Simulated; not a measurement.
The numbers below are computed, except where a source is named.
Effect of the nuclear size on the actinium ion Ac+, [Rn] 7s2. Level of theory: Dirac Kohn-Sham, relativistic LDA (MacDonald-Vosko exchange, VWN5 correlation), spin-unpolarised, spherical densities, finite nucleus; Fermi nuclear charge, rms radius 5.6697 fm (a radial shooting solver on a logarithmic mesh with Libxc functionals). The rms radius is varied about that value; shifts are against it.

rms radius (fm),total energy shift (eV),density at nucleus (e/bohr^3),1s1/2 shift (meV),2s1/2 shift (meV),5p1/2 shift (meV),6s1/2 shift (meV),6p1/2 shift (meV),7s1/2 shift (meV),7p1/2 (empty) shift (meV)
5.012,-57.2,5.081e+06,-22200,-3620,0.409,-8.96,1.24,-0.954,0.492
5.1878,-42.2,4.99e+06,-16400,-2670,0.300,-6.62,0.918,-0.705,0.363
5.6697,0,4.763e+06,0.000,0.000,0.000,0.000,0.000,0.000,0.000
6.2197,50.3,4.538e+06,19500,3190,-0.345,7.89,-1.09,0.840,-0.433
6.9057,116,4.295e+06,45100,7350,-0.776,18.2,-2.52,1.94,-0.998

Slopes of the eigenvalues against <r^2> in GHz/fm^2, as finite differences over the two radii next to the reference (eigenvalue slopes, not the field-shift constants of lines): 1s1/2 738000, 2s1/2 120000, 5p1/2 -13.2, 6s1/2 298, 6p1/2 -41.3, 7s1/2 31.7, 7p1/2 (empty) -16.4.

Time and hardware: 5 timed runs behind this took 0.17 to 0.18 s of wall time each (median 0.18 s), on one thread (processor not recorded).
